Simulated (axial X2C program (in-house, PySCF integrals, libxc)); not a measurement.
## Spin–orbit effects down a group: molecules with Li, HF

Computed with an axial X2C code built on PySCF integrals, spin-free (one-electron X2C) or two-component (2c: spin–orbit coupling with atomic mean-field Coulomb and Gaunt terms, which also bring small scalar terms), in Dyall basis sets with cores contracted in-house; open shells are unrestricted.

Basis sets: Be dyall-cv3z, Ca dyall-cv3z, Li dyall-cv3z, Mg dyall-cv3z, Ra dyall-cv3z.

```csv
molecule,spin-free state,Re (Å),ωe (cm⁻¹),De (eV),2c state,Re 2c (Å),ωe 2c (cm⁻¹),De 2c (eV)
LiBe,"M_S = 1/2, Λ = 0",2.727,250.1,0.16,Ω = 1/2,2.727,250.0,0.16
LiMg,"M_S = 1/2, Λ = 0",3.418,100.0,0.01,Ω = 1/2,3.419,99.9,0.01
LiCa,"M_S = 1/2, Λ = 0",3.633,149.5,0.12,Ω = 1/2,3.633,149.4,0.12
LiRa,"M_S = 1/2, Λ = 0",4.294,88.1,0.03,Ω = 1/2,4.270,91.6,0.05
```

Each entry is the lowest single determinant of a limited PBE0 search at one distance. De goes to single-determinant-based atoms at the same level (for ions the charge split of lowest energy) and is withheld (n/a) where an atom does not fit its ground term or J level. Main or longest-lived isotopes. One determinant is a doubtful description, or other states lie close, for LiBe, LiMg, LiCa, LiRa; these need not be ground states, and all values refer to the states named.

Time and hardware: 8 timed runs behind this (inputs of 2 atoms) took 0.92 to 20 s of wall time each (median 1.4 s), on one thread of Arm Neoverse N1 or Arm Neoverse V1. The hosts were shared with other jobs.
